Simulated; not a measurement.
C9H12MoO3⁺, that is fac-Mo(C2H4)3(CO)3 with one electron fewer. Total charge 1; doublet. Geometry PBE-D4/def2-SVP; atoms count from 1.

```csv
atom,x (Å),y (Å),z (Å)
Mo1,0.307,0.286,0.178
C2,-1.148,0.794,-1.678
C3,-1.643,1.603,-0.667
H4,-0.575,1.225,-2.515
H5,-1.584,-0.205,-1.861
H6,-2.497,1.295,-0.046
H7,-1.393,2.676,-0.644
C8,1.968,-0.216,1.233
O9,2.934,-0.468,1.809
C10,0.815,-1.863,-0.793
C11,1.363,-0.974,-1.705
H12,1.462,-2.451,-0.121
H13,-0.208,-2.256,-0.938
H14,0.819,-0.664,-2.609
H15,2.449,-0.781,-1.707
C16,-0.040,1.734,1.559
O17,-0.198,2.544,2.364
C18,-1.547,-0.683,1.380
C19,-0.448,-1.308,1.949
H20,-2.102,0.092,1.931
H21,-2.092,-1.159,0.543
H22,-0.110,-2.300,1.616
H23,-0.065,-0.972,2.927
C24,1.447,1.629,-0.832
O25,2.086,2.421,-1.373
```

In the def2 sets Mo takes a core potential; there is no spin–orbit coupling. The name describes the singlet; other states may take another shape.

(1) Estimate the Mulliken populations from the PBE0/def2-TZVP orbitals of the program.

(2) Where does the spin sit?

(3) And the Mayer bond orders between heavy atoms (over 0.3)?

Answers

(1) 
| atom | charge (e) | spin (α − β) | d electrons |
| --- | --- | --- | --- |
| Mo1 | -0.03 | 0.94 | 4.81 |
| C2 | -0.30 | 0.03 | – |
| C3 | -0.19 | -0.04 | – |
| H4 | 0.20 | 0.00 | – |
| H5 | 0.19 | 0.01 | – |
| H6 | 0.20 | 0.00 | – |
| H7 | 0.19 | 0.00 | – |
| C8 | 0.09 | -0.02 | – |
| O9 | -0.03 | 0.04 | – |
| C10 | -0.30 | 0.03 | – |
| C11 | -0.19 | -0.04 | – |
| H12 | 0.20 | 0.00 | – |
| H13 | 0.19 | 0.01 | – |
| H14 | 0.20 | 0.00 | – |
| H15 | 0.19 | 0.00 | – |
| C16 | 0.09 | -0.02 | – |
| O17 | -0.03 | 0.04 | – |
| C18 | -0.30 | 0.03 | – |
| C19 | -0.19 | -0.04 | – |
| H20 | 0.20 | 0.00 | – |
| H21 | 0.19 | 0.01 | – |
| H22 | 0.20 | 0.00 | – |
| H23 | 0.19 | 0.00 | – |
| C24 | 0.09 | -0.02 | – |
| O25 | -0.03 | 0.04 | – |
Mulliken values depend strongly on the basis.

(2) Summed by element: Mo 0.94, C -0.09, H 0.03, O 0.12, of 1 unpaired in all. Largest on single atoms: Mo1 0.94, O9 0.04, O17 0.04.

(3) Mo1–C2 0.50 (2.41 Å); Mo1–C3 0.42 (2.50 Å); Mo1–C8 0.96 (2.03 Å); Mo1–C10 0.50 (2.41 Å); Mo1–C11 0.42 (2.50 Å); Mo1–C16 0.96 (2.03 Å); Mo1–C18 0.50 (2.41 Å); Mo1–C19 0.42 (2.50 Å); Mo1–C24 0.96 (2.03 Å); C2–C3 1.45 (1.39 Å); C8–O9 2.33 (1.15 Å); C10–C11 1.45 (1.39 Å); C16–O17 2.33 (1.15 Å); C18–C19 1.45 (1.39 Å); C24–O25 2.33 (1.15 Å).
